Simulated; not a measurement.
Fractional charge and spin in the 6p shell of uranium: the spin-up occupation runs from 2 to 3 and the spin-down occupation from 2 to 3; the fullest corner is U3+, [Hg] 5f(up 1.5, down 1.5) 6p(up 3, down 3). Method: scalar-relativistic Kohn-Sham, SCAN, spin-polarised, spherical densities, finite nucleus; meta-GGA in the generalised Kohn-Sham scheme; Fermi nuclear charge, rms radius of each element as measured or else 0.836 A^(1/3) + 0.57 fm; computed with a radial shooting solver on a logarithmic mesh with Libxc functionals. Energy (eV) minus the two flat planes that join the four corners (they meet along the diagonal where the two added fractions sum to one electron); zero is where a piecewise linear energy would lie.

down \ up       2    2.25     2.5    2.75       3
2           0.000  -1.065  -1.397  -1.042   0.000
2.25       -1.065  -1.328  -0.859   0.290  -1.040
2.5        -1.397  -0.859   0.405  -0.812  -1.356
2.75       -1.042   0.290  -0.812  -1.237  -1.004
3           0.000  -1.040  -1.356  -1.004   0.000

Corners above the fullest one (they belong to U4+ and the next ion): (up 3, down 2) 51.303 eV, (up 2, down 3) 51.303 eV, (up 2, down 2) 115.25 eV. With half an added electron in each spin the energy lies 0.405 eV from the planes, and with half an added electron in spin up alone -1.397 eV. The planes are only a guide here: the flat-plane condition holds for ground states with one frontier orbital, while this shell lies below other occupied shells, so the corners above the fullest one are inner-hole states and not the ground states of those ions.

Time and hardware: 15 timed runs behind this took 0.38 to 0.4 s of wall time each (median 0.4 s), on one thread (processor not recorded).
